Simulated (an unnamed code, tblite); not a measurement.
Removing and adding an electron: Co tetraethynylporphyrin (C₂₈H₁₂CoN₄). Charge 0, multiplicity 2. Geometry: PBE-D4/def2-SVP. The unnamed code, gas phase; energy differences of separate SCF runs; the oxidised species is a singlet (the triplet lies 0.07 eV higher at PBE0-D4/def2-SVP); the reduced species is a triplet (the singlet lies 0.75 eV higher at PBE0-D4/def2-SVP).

```xyz
45

C     3.171    2.948    4.303
C     2.533    2.358    3.438
C     1.791    1.670    2.432
C     1.800    0.264    2.429
C     2.528   -0.510    3.403
C     2.309   -1.824    3.094
C     1.451   -1.833    1.937
N     1.136   -0.548    1.526
C     1.010   -3.021    1.329
C     1.425   -4.269    1.882
C     1.782   -5.340    2.360
C     0.176   -3.025    0.198
C    -0.276   -4.240   -0.430
C    -1.059   -3.861   -1.486
C    -1.074   -2.420   -1.486
N    -0.314   -1.903   -0.450
C    -1.787   -1.669   -2.436
C    -2.527   -2.360   -3.443
C    -3.163   -2.954   -4.307
C    -1.801   -0.264   -2.431
C    -2.532    0.510   -3.402
C    -2.316    1.824   -3.091
C    -1.456    1.833   -1.935
N    -1.138    0.548   -1.527
C    -1.014    3.021   -1.327
C    -1.431    4.270   -1.877
C    -1.786    5.345   -2.350
C    -0.176    3.025   -0.199
C     0.278    4.240    0.428
C     1.064    3.861    1.481
C     1.078    2.421    1.482
N     0.315    1.903    0.448
H     3.734    3.467    5.067
H     3.125   -0.077    4.212
H     2.682   -2.725    3.591
H     2.098   -6.284    2.782
H    -0.014   -5.246   -0.087
H    -1.590   -4.482   -2.215
H    -3.723   -3.477   -5.069
H    -3.128    0.078   -4.212
H    -2.694    2.725   -3.585
H    -2.099    6.292   -2.766
H     0.014    5.245    0.085
H     1.597    4.483    2.207
Co    0.000    0.000   -0.001
```

The xTB rows come from tblite. Single mean-field runs in def2-SVP are fitted with def2-universal-jkfit. HOMO above LUMO, or a gap near zero within one spin, warns that the state may not be the lowest or that an electron is smeared out.

| level | −HOMO (eV) | vertical IE (eV) | −LUMO (eV) | vertical EA (eV) | HOMO–LUMO gap (eV) | IE − EA (eV) |
| --- | --- | --- | --- | --- | --- | --- |
| GFN1-xTB | – | 12.28 | – | 7.66 | – | 4.62 |
| GFN2-xTB | – | 11.30 | – | 6.64 | – | 4.67 |

Task: Estimate the rows for r2SCAN-D4/def2-SVP, PBE0-D4/def2-SVP.

Result: 
```csv
level,−HOMO (eV),vertical IE (eV),−LUMO (eV),vertical EA (eV),HOMO–LUMO gap (eV),IE − EA (eV),remarks
r2SCAN-D4/def2-SVP,5.23,–,3.36,1.87,1.88,–,gap within one spin near zero (-1 triplet)
PBE0-D4/def2-SVP,5.74,–,2.88,1.88,2.86,–,–
```

Run but left out: PBE-D4/def2-SVP, r2SCAN-D4/def2-SVP (charge +1 singlet: an occupied level 0.01 to 0.38 eV above an empty one); PBE0-D4/def2-SVP (charge +1 singlet: restricted singlet whose occupied levels cross empty ones at other levels, untested at these); PBE-D4/def2-SVP (charge -1 triplet: an occupied level 0.02 eV above an empty one).   HOMO and LUMO are the levels of the spin that leaves or enters (xTB has no such levels and no spin-polarisation term). Other spin states of the ions may lie lower, which would lower the ionisation energy or raise the affinity. Raw xTB energy differences between charge states are shifted by several eV; the methods need an empirical correction for them. Sets without diffuse functions give affinities that are too small.

Wall times with 45 atoms in the input: r2SCAN-D4/def2-SVP single point in the unnamed code (2 runs), 24 to 29 s each on one NVIDIA H100 GPU, with 2 threads; PBE0-D4/def2-SVP single point in the unnamed code (2 runs), 23 to 39 s each on one NVIDIA H100 GPU, with 2 threads. They ran on 2 threads of AMD EPYC 7R13, plus one NVIDIA H100 GPU. The hosts and some GPUs were shared with other jobs. The unnamed code was a development build.
